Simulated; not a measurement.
CH4Cl3GaO, SMILES `C[OH+][Ga-]([Cl])([Cl])[Cl]`, relaxed with RKS PBE0-D4/def2-TZVP from a PBE-D4/def2-SVP geometry. The force threshold is 0.005 eV/Å; the program also tests the step.

The species carries charge 0 and has multiplicity 1.

Start:

```xyz
10

C     0.019   -0.628   -1.354
O     0.309   -0.679    0.061
Ga   -0.312    0.792    1.386
Cl   -0.489    2.496    0.050
Cl    1.555    0.629    2.506
Cl   -2.131   -0.009    2.224
H     0.495   -1.494   -1.854
H     0.357    0.328   -1.800
H    -1.078   -0.708   -1.451
H     1.275   -0.728    0.232
```

```tsv
step	energy (eV)	largest force (eV/Å)	largest move (Å)
1	-93080.4105	0.552	0.000
2	-93080.4520	0.223	0.031
3	-93080.4571	0.054	0.025
4	-93080.4592	0.030	0.043
5	-93080.4608	0.096	0.089
6	-93080.4617	0.098	0.050
7 (rejected)	-93080.4579	0.179	0.033
8	-93080.4630	0.042	0.016
9	-93080.4642	0.027	0.051
10	-93080.4648	0.097	0.075
11	-93080.4651	0.074	0.019
12	-93080.4656	0.022	0.029
13	-93080.4659	0.031	0.035
14	-93080.4661	0.036	0.031
15	-93080.4661	0.022	0.013
16	-93080.4662	0.005	0.005
```

End:

```xyz
10

C    -0.057   -0.668   -1.298
O     0.491   -0.573    0.029
Ga   -0.239    0.788    1.365
Cl   -0.290    2.556    0.140
Cl    1.393    0.631    2.751
Cl   -2.131   -0.094    1.833
H     0.347   -1.555   -1.785
H     0.165    0.233   -1.870
H    -1.132   -0.774   -1.175
H     1.454   -0.543    0.011
```

Run time 120 s (4 threads of an Arm Neoverse V1 on a shared host); peak host memory 1 GiB.
